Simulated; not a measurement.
All-electron atom: Cf IV in [Rn] 5f9.

Calculated with a radial shooting solver on a logarithmic mesh with Libxc functionals: scalar-relativistic Kohn-Sham, PBEsol, spin-polarised, spherical densities, point nucleus; open shells are filled with parallel spins first (spin-orbit coupling, left out, can overturn this in heavy ions).

Energy parts (hartree):
total: -32936.5172
kinetic: 40003.2599
electron-nucleus: -84458.5858
Hartree: 12040.6635
exchange-correlation: -521.8548

Orbitals (lengths in bohr, moments of r in powers of bohr; <r^-3> diverges for s and p1/2; r(90%) holds 90 % of the orbital's charge):
orbital  occ.  eigenvalue (hartree)   <1/r>  r(90%)  <r^-3>      <r^2>
1s up       1             -4991.402   139.0  0.0231       -  0.0002170
1s down     1             -4991.402   139.0  0.0231       -  0.0002170
2s up       1             -957.4321   32.75  0.0814       -   0.003217
2s down     1             -957.4311   32.75  0.0814       -   0.003217
2p up       3             -775.1478   26.20  0.0809   62510   0.002992
2p down     3             -775.1468   26.20  0.0809   62510   0.002992
3s up       1             -247.3371   11.98   0.197       -    0.02065
3s down     1             -247.3127   11.98   0.197       -    0.02064
3p up       3             -197.5421   10.16   0.210   15550    0.02279
3p down     3             -197.5163   10.16   0.210   15550    0.02279
3d up       5             -158.8307   9.354   0.198    1622    0.01909
3d down     5             -158.8101   9.354   0.198    1622    0.01909
4s up       1             -66.06824   5.243   0.413       -    0.09400
4s down     1             -66.05175   5.242   0.413       -    0.09401
4p up       3             -49.86506   4.519   0.453    4229     0.1120
4p down     3             -49.85081   4.519   0.453    4228     0.1120
4d up       5             -35.13308   4.079   0.479   407.1     0.1212
4d down     5             -35.11718   4.079   0.479   407.0     0.1212
4f up       7             -20.04460   3.741   0.485   93.36     0.1159
4f down     7             -20.02043   3.741   0.485   93.36     0.1158
5s up       1             -15.92593   2.412   0.830       -     0.3876
5s down     1             -15.85052   2.418   0.828       -     0.3863
5p up       3             -10.77363   2.054   0.947    1073     0.4996
5p down     3             -10.67793   2.060   0.946    1080     0.4977
5d up       5              -5.78694   1.723    1.12   86.29     0.6771
5d down     5              -5.67562   1.727    1.12   86.91     0.6752
5f up       7              -1.25415   1.185    1.77   10.40      1.499
5f down     2              -1.14623   1.170    1.82   10.19      1.571
6s up       1              -3.16173   1.036    1.82       -      1.833
6s down     1              -3.06296   1.027    1.83       -      1.861
6p up       3              -1.92274  0.8138    2.28   175.3      2.825
6p down     3              -1.85187  0.8011    2.31   167.9      2.902
6d up       0              -0.87159  0.5437    3.43   7.789      6.090
6d down     0              -0.83842  0.5287    3.52   7.164      6.395
7s up       0              -0.88188  0.4254    4.20       -      9.824
7s down     0              -0.86272  0.4194    4.26       -      10.09
7p up       0              -0.61965  0.3362    5.29   30.33      15.59
7p down     0              -0.60704  0.3318    5.36   29.44      16.04

The highest occupied level is 5f down at -31.191 eV. For comparison, the ionisation energy in NIST's Atomic Spectra Database is 37.7 eV (semi-empirical). In exact Kohn-Sham theory the highest level is minus the ionisation energy, but local and semilocal functionals leave it too shallow, through self-interaction and a potential that decays too fast; potentials with the right tail come closer.

The run behind this took 0.64 s on one thread (processor not recorded).
